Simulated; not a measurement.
Ionisation of the americium ion Am+, [Rn] 5f7 7s1, to [Rn] 5f7 as the strength of local exchange is varied. Calculated with a radial shooting solver on a logarithmic mesh with Libxc functionals: scalar-relativistic Kohn-Sham, Slater X-alpha exchange (alpha = 2/3 is LDA exchange), no correlation, spin-polarised, spherical densities, finite nucleus; open shells are filled with parallel spins first (spin-orbit coupling, left out, can overturn this in heavy ions); Fermi nuclear charge, rms radius 5.9048 fm.

| alpha | E(Am+) (hartree) | exchange (hartree) | IE (eV) | -e of the level emptied (eV) | <r> of it (bohr) |
|---|---|---|---|---|---|
| 0.577 | -30276.7552 | -410.5683 | 11.279 | 8.567 (7s) | 3.771 |
| 0.616 | -30304.7568 | -438.7494 | 11.505 | 8.801 (7s) | 3.737 |
| 0.667 | -30341.4159 | -475.6827 | 11.806 | 9.113 (7s) | 3.694 |
| 0.721 | -30380.2825 | -514.8883 | 12.130 | 9.453 (7s) | 3.649 |
| 0.776 | -30419.9228 | -554.9253 | 12.467 | 9.807 (7s) | 3.604 |
| 0.799 | -30436.5158 | -571.6996 | 12.609 | 9.957 (7s) | 3.586 |
| 0.989 | -30573.9507 | -710.9779 | 13.820 | 11.249 (7s) | 3.440 |
| 1.031 | -30604.4181 | -741.9360 | 14.096 | 11.546 (7s) | 3.410 |

NIST Atomic Spectra Database: 11.7 +/- 0.4 eV (semi-empirical). The Delta-SCF value meets it near alpha = 0.65. Open shells are spherical and high-spin; term and fine-structure splittings are not resolved. Spin-orbit splitting is averaged out at the scalar-relativistic level.

Cost: 16 timed runs behind this needed 0.39 to 0.44 s of wall time each (median 0.42 s), on one thread (processor not recorded).
